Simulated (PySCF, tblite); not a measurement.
Isomers of C3H12NOSi2 (doublet state). Computed values, GFN2-xTB/tblite, gas phase, harmonic and unscaled. This tight-binding method is rough: wavenumbers can miss measured ones by several per cent, in bad cases by 10 to 20. Modes of hydrogen on silicon can be 10 to 20 % off. One conformer each. Open shells enter through the occupations alone, without spin polarisation, and single modes of such species can be off by tens of per cent.

Electronic energies: B3LYP/pcH-1 single points on the GFN2-xTB geometries (PySCF, gas phase).

```tsv
SMILES	electronic energy, lowest = 0 (kJ/mol)
CN[SiH2][SiH2][CH]OC	9.5
CN[SiH][SiH2]COC	0.0
C[N][SiH2][SiH2]COC	62.2
```

Task: How do GFN2-xTB zero-point energies change the relative energies?

Result: 
```csv
SMILES,ZPE (kJ/mol),of it from modes above 1550 cm⁻¹,electronic (kJ/mol),"with ZPE, lowest = 0 (kJ/mol)",lowest mode (cm⁻¹),rings
CN[SiH][SiH2]COC,381.9,198.6,0.0,0.7,39,0
CN[SiH2][SiH2][CH]OC,371.7,196.2,9.5,0.0,27,0
C[N][SiH2][SiH2]COC,368.4,192.0,62.2,49.4,9,0
```

The zero-point energies span 13.5 kJ/mol, from `C[N][SiH2][SiH2]COC` to `CN[SiH][SiH2]COC`. With it `CN[SiH2][SiH2][CH]OC` becomes the lowest.

Task: And how do the electronic energies of GFN2-xTB itself compare?

Result: `CN[SiH][SiH2]COC` 0.0; `CN[SiH2][SiH2][CH]OC` 42.7; `C[N][SiH2][SiH2]COC` 37.0 kJ/mol, lowest = 0. Against the energies above, taken from the same isomer `CN[SiH][SiH2]COC`, the largest difference is 33.2 kJ/mol.

Wall times with 19 atoms in the input: PySCF (3 runs), 1.7 to 2.8 min each. They ran on one thread of Arm Neoverse V2 or Intel Xeon at 2.7 GHz. Each time covers all that its run computed. The hosts were shared with other jobs.
